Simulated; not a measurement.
Pu0.5-, 94.5 electrons, occupied as [Rn] 5f5.5 7s2 7p1 (fractional occupations, a model configuration). Method: scalar-relativistic Kohn-Sham, PBE, spin-unpolarised, spherical densities, point nucleus; computed with a radial shooting solver on a logarithmic mesh with Libxc functionals.

Normalised radial functions P(r) = r R(r), r in bohr:

```
   r/bohr * 6p, o 5f, + 7p (the largest magnitude, 0.91, reaches the edge; | marks zero, & curves that meet)
 0.003468                             &
 0.004102                             &*
 0.004853                             &*
 0.005787                             &*
 0.006845                             &*
 0.008097                             & *
 0.009579                             & *
  0.01142                             o+ *
  0.01351                             o+ *
  0.01598                             o+  *
  0.01891                             o+  *
  0.02255                             o+   *
  0.02667                             o+   *
  0.03155                             o+   *
  0.03732                             o+  *
   0.0445                             |& *
  0.05264                             +&
  0.06227                            *+ o
  0.07367                         *  +|  o
  0.08784                       *    +|   o
   0.1039                      *     +|     o
   0.1229                       *    +|       o
   0.1454                          * +|         o
   0.1734                             + *         o
   0.2051                             |+    *      o
   0.2426                             | +      *   o
    0.287                             | +      *  o
   0.3422                             |+  *  o
   0.4049                          * +|o
   0.4789                   *   o   + |
   0.5665               &          +  |
   0.6756        o        *         + |
   0.7991    o                    *  +|
   0.9453  o                          | +    *
    1.118   o                         |   +            *
    1.333     o                       |    +                   *
    1.577         o                   |   +                      *
    1.866             o               | +                     *
    2.207                 o          +|                  *
    2.632                    o    +   |            *
    3.114                      +o     |      *
    3.683                   +     o   |   *
    4.357                 +         o | *
    5.195                 +          o|*
    6.146                 +          o*
     7.27                   +         &
      8.6                     +       &
    10.26                       +     &
    12.13                        +    &
    14.35                          +  &
    16.98                           + &
    20.24                            +&
    23.95                             &
```

6p: eigenvalue -22.902 eV, 4 radial nodes at r = 0.0578, 0.164, 0.377, 0.851 bohr, <r> = 1.76 bohr, 90 % of the charge inside 2.54 bohr. 5f: eigenvalue -2.886 eV, 1 radial node at r = 0.418 bohr, <r> = 1.37 bohr, 90 % of the charge inside 2.25 bohr. 7p: eigenvalue -0.038 eV, 5 radial nodes at r = 0.0578, 0.164, 0.375, 0.834, 2.15 bohr, <r> = 6.86 bohr, 90 % of the charge inside 10.8 bohr.

Run time: the run behind this needed 0.23 s on one thread (processor not recorded).
